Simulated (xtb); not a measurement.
In(Cl)2(NHMe) (CH4Cl2InN), SMILES [In]([Cl])([NH]C)[Cl]. All values are semi-empirical tight-binding results from xtb (GFN2-xTB unless named), good for trends rather than for accurate numbers. The structure is a stationary point at GFN2-xTB. The structure was generated by enumeration; whether it is a known compound was not checked. Other conformers were not sampled.

For metal compounds this method's bond lengths and energies can be far off.

- orbital gap = 2.13 eV
- zero-point energy = 33.1 kcal/mol
- G − E(el) at 298.15 K (modified RRHO) = 10.4 kcal/mol
